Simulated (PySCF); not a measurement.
All values below come from M06-2X/def2-TZVP // B3LYP-D3(BJ)/def2-TZVP run with PySCF.

```python
import json, numpy as np
from pyscf import gto, dft
from fastk import lowrank_exchange
atoms = """
C      1.412461     0.063130    -0.038432
C     -0.031425     0.293271    -0.295820
C     -1.055180    -0.719884     0.081513
O     -0.384035     1.620765    -0.148831
H      1.709315    -0.932418    -0.369955
H      2.021752     0.801593    -0.562228
H      1.655506     0.142240     1.033938
H     -0.742203    -1.719009    -0.223092
H     -1.228610    -0.745452     1.170792
H     -2.019953    -0.515676    -0.394197
H     -1.337626     1.711440    -0.253687
"""
def scf(charge, spin, dm0=None):
    mol = gto.M(atom=atoms, basis='def2-tzvp', ecp={}, charge=charge, spin=spin, verbose=4, max_memory=3780)
    mf = dft.KS(mol, xc='m062x').density_fit(auxbasis="def2-universal-jkfit")
    mf.grids.level = 4
    mf.conv_tol = 1e-8
    mf.max_cycle = 60
    mf.kernel(dm0)
    if not mf.converged:
        mf = mf.newton().run(mf.mo_coeff, mf.mo_occ).undo_soscf()
    return mf
mf = scf(0, 1)
lowrank_exchange(mf)  # same exchange matrices as the stock routine, built faster for response steps
mo, _, stable, _ = mf.stability(return_status=True)
if not stable:
    mf.kernel(mf.make_rdm1(mo, mf.mo_occ))
e, occ = np.ravel(mf.mo_energy), np.ravel(mf.mo_occ)
ev = 27.211386245988
occupied, empty = np.sort(e[occ > 0]) * ev, np.sort(e[occ == 0]) * ev
print("highest occupied levels (eV):", np.round(occupied[-6:], 3))
print("lowest empty levels (eV):", np.round(empty[:6], 3))
res = dict(converged=bool(mf.converged), energy=mf.e_tot, dispersion=float(mf.get_dispersion()) if mf.do_disp() else 0.0, nlc=bool(mf.do_nlc()), nao=mf.mol.nao, cycles=mf.cycles,
           occupied=occupied[-8:].tolist(), empty=empty[:8].tolist(), dipole=mf.dip_moment().tolist(), s2=float(mf.spin_square()[0]),
           mulliken=mf.mulliken_pop(verbose=3)[1].tolist(), meta_lowdin=mf.mulliken_meta(verbose=3)[1].tolist())
res["spin_pop"] = mf.mulliken_spin_pop(verbose=3)[1].tolist()
json.dump(res, open("result.json", "w"))
```

Output (fastk is a local helper that only speeds up exchange builds; the second block of atomic charges is the meta-Löwdin one):

```
nuclear repulsion = 126.130308613839
number of shells = 72
number of NR pGTOs = 240
number of NR cGTOs = 166
basis = def2-tzvp
ecp = {}

******** <class 'pyscf.df.df_jk.DFUKS'> ********
method = DFUKS
initial guess = minao
damping factor = 0
level_shift factor = 0
DIIS = <class 'pyscf.scf.diis.CDIIS'>
diis_start_cycle = 1
diis_space = 8
diis_damp = 0
SCF conv_tol = 1e-08
SCF conv_tol_grad = None
SCF max_cycles = 60
direct_scf = False
number electrons alpha = 17  beta = 16
XC library pyscf.dft.libxc version 7.1.2
    S. Lehtola, C. Steigemann, M. J. T. Oliveira, and M. A. L. Marques,  SoftwareX 7, 1–5 (2018)
XC functionals = m062x
    Y. Zhao and D. G. Truhlar,  Theor. Chem. Acc. 120, 215 (2008)
    Y. Zhao and D. G. Truhlar,  Theor. Chem. Acc. 120, 215 (2008)
radial grids:
    Treutler-Ahlrichs [JCP 102, 346 (1995); DOI:10.1063/1.469408] (M4) radial grids

becke partition: Becke, JCP 88, 2547 (1988); DOI:10.1063/1.454033
grids dens level: 4
symmetrized grids: False
small_rho_cutoff = 0
tot grids = 224040
******** <class 'pyscf.df.df.DF'> ********
auxbasis = def2-universal-jkfit
init E= -194.075709875091
  alpha nocc = 17  HOMO = -0.117826814205106  LUMO = 0.0208770048808056
  beta  nocc = 16  HOMO = -0.391625464627019  LUMO = -0.117826814205106

WARN: HOMO -0.117826814205106 >= LUMO -0.117826814205106

cycle= 1 E= -193.622524676113  delta_E= 0.453  |g|= 0.381  |ddm|= 1.71
  alpha nocc = 17  HOMO = -0.174762450917534  LUMO = 0.0581475418247592
  beta  nocc = 16  HOMO = -0.313706049498148  LUMO = 0.0192468334266032
  HOMO = -0.174762450918  LUMO = 0.0192468334266  gap/eV = 5.27926
cycle= 2 E= -193.619691827255  delta_E= 0.00283  |g|= 0.431  |ddm|= 0.689
  alpha nocc = 17  HOMO = -0.202860316328106  LUMO = 0.0521880169171993
  beta  nocc = 16  HOMO = -0.394762817503791  LUMO = 0.0102716407236798
  HOMO = -0.202860316328  LUMO = 0.0102716407237  gap/eV = 5.79962
cycle= 3 E= -193.68219453845  delta_E= -0.0625  |g|= 0.0496  |ddm|= 0.373
  alpha nocc = 17  HOMO = -0.211233490420554  LUMO = 0.0550141816829033
  beta  nocc = 16  HOMO = -0.397591862628708  LUMO = 0.0112071461099283
  HOMO = -0.211233490421  LUMO = 0.0112071461099  gap/eV = 6.05292
cycle= 4 E= -193.683248657848  delta_E= -0.00105  |g|= 0.0204  |ddm|= 0.0548
  alpha nocc = 17  HOMO = -0.210609128385475  LUMO = 0.0565771327978091
  beta  nocc = 16  HOMO = -0.39531385005593  LUMO = 0.0163728947295922
  HOMO = -0.210609128385  LUMO = 0.0163728947296  gap/eV = 6.17650
cycle= 5 E= -193.683519820559  delta_E= -0.000271  |g|= 0.00581  |ddm|= 0.0233
  alpha nocc = 17  HOMO = -0.212332720908279  LUMO = 0.0565214526795224
  beta  nocc = 16  HOMO = -0.395892365074035  LUMO = 0.0172969424052241
  HOMO = -0.212332720908  LUMO = 0.0172969424052  gap/eV = 6.24854
cycle= 6 E= -193.683558038858  delta_E= -3.82e-05  |g|= 0.00193  |ddm|= 0.0143
  alpha nocc = 17  HOMO = -0.212535345635043  LUMO = 0.0567417791313183
  beta  nocc = 16  HOMO = -0.395591262385568  LUMO = 0.0179607167920217
  HOMO = -0.212535345635  LUMO = 0.017960716792  gap/eV = 6.27212
cycle= 7 E= -193.683563834359  delta_E= -5.8e-06  |g|= 0.000625  |ddm|= 0.00627
  alpha nocc = 17  HOMO = -0.212768500446337  LUMO = 0.0567289086430023
  beta  nocc = 16  HOMO = -0.39571537371924  LUMO = 0.017934907318228
  HOMO = -0.212768500446  LUMO = 0.0179349073182  gap/eV = 6.27776
cycle= 8 E= -193.683564340716  delta_E= -5.06e-07  |g|= 0.000289  |ddm|= 0.00189
  alpha nocc = 17  HOMO = -0.212714035392406  LUMO = 0.056736647040097
  beta  nocc = 16  HOMO = -0.395683736371983  LUMO = 0.0180005974241482
  HOMO = -0.212714035392  LUMO = 0.0180005974241  gap/eV = 6.27806
cycle= 9 E= -193.683564421231  delta_E= -8.05e-08  |g|= 0.000111  |ddm|= 0.000569
  alpha nocc = 17  HOMO = -0.21273403203616  LUMO = 0.0567365927137651
  beta  nocc = 16  HOMO = -0.395697966061593  LUMO = 0.0179875079295044
  HOMO = -0.212734032036  LUMO = 0.0179875079295  gap/eV = 6.27825
cycle= 10 E= -193.683564434732  delta_E= -1.35e-08  |g|= 3.36e-05  |ddm|= 0.000261
  alpha nocc = 17  HOMO = -0.212728409771035  LUMO = 0.056735740290712
  beta  nocc = 16  HOMO = -0.395701713685068  LUMO = 0.0179898070815376
  HOMO = -0.212728409771  LUMO = 0.0179898070815  gap/eV = 6.27816
cycle= 11 E= -193.68356443621  delta_E= -1.48e-09  |g|= 1.08e-05  |ddm|= 0.00012
  alpha nocc = 17  HOMO = -0.212728996200021  LUMO = 0.0567356934226844
  beta  nocc = 16  HOMO = -0.395700742709982  LUMO = 0.0179892499049608
  HOMO = -0.2127289962  LUMO = 0.017989249905  gap/eV = 6.27816
Extra cycle  E= -193.683564436277  delta_E= -6.69e-11  |g|= 8.9e-06  |ddm|= 2.99e-05
converged SCF energy = -193.683564436277  <S^2> = 0.75446562  2S+1 = 2.0044606
uhf_internal: lowest eigs of H = [0.31274751 0.42026421 0.46016582]
<class 'pyscf.df.df_jk.DFUKS'> wavefunction is stable in the internal stability analysis
highest occupied levels (eV): [-11.907 -11.728 -11.22  -11.036 -10.768  -5.789]
lowest empty levels (eV): [0.49  1.544 1.552 2.71  2.76  3.136]
Dipole moment(X, Y, Z, Debye): -1.16881, -0.92362,  0.18054
 ** Mulliken atomic charges   ( Nelec_alpha | Nelec_beta ) **
charge of  0C =     -0.39996  (     3.16506      3.23491 )
charge of  1C =      0.10440  (     3.38893      2.50667 )
charge of  2C =     -0.43565  (     3.18810      3.24755 )
charge of  3O =     -0.42113  (     4.24963      4.17149 )
charge of  4H =      0.13233  (     0.43757      0.43010 )
charge of  5H =      0.15009  (     0.43145      0.41846 )
charge of  6H =      0.13304  (     0.46619      0.40077 )
charge of  7H =      0.14075  (     0.43287      0.42638 )
charge of  8H =      0.14305  (     0.46158      0.39538 )
charge of  9H =      0.13609  (     0.43827      0.42564 )
charge of  10H =      0.31699  (     0.34037      0.34264 )
 ** Mulliken pop alpha/beta on meta-lowdin orthogonal AOs **
 ** Mulliken atomic charges   ( Nelec_alpha | Nelec_beta ) **
charge of  0C =     -0.34367  (     3.15300      3.19067 )
charge of  1C =      0.15985  (     3.33816      2.50199 )
charge of  2C =     -0.35461  (     3.16040      3.19420 )
charge of  3O =     -0.49236  (     4.29514      4.19721 )
charge of  4H =      0.11814  (     0.44250      0.43936 )
charge of  5H =      0.12649  (     0.44160      0.43190 )
charge of  6H =      0.10492  (     0.47608      0.41900 )
charge of  7H =      0.12497  (     0.43845      0.43658 )
charge of  8H =      0.10385  (     0.47730      0.41885 )
charge of  9H =      0.10979  (     0.45036      0.43986 )
charge of  10H =      0.34263  (     0.32700      0.33037 )
 ** Mulliken Spin Density (per atom)  **
spin density of  0 C =     -0.06985
spin density of  1 C =      0.88225
spin density of  2 C =     -0.05946
spin density of  3 O =      0.07814
spin density of  4 H =      0.00746
spin density of  5 H =      0.01299
spin density of  6 H =      0.06541
spin density of  7 H =      0.00649
spin density of  8 H =      0.06620
spin density of  9 H =      0.01263
spin density of  10 H =     -0.00227
```

Cost: about 13 core-minutes (a rough figure).
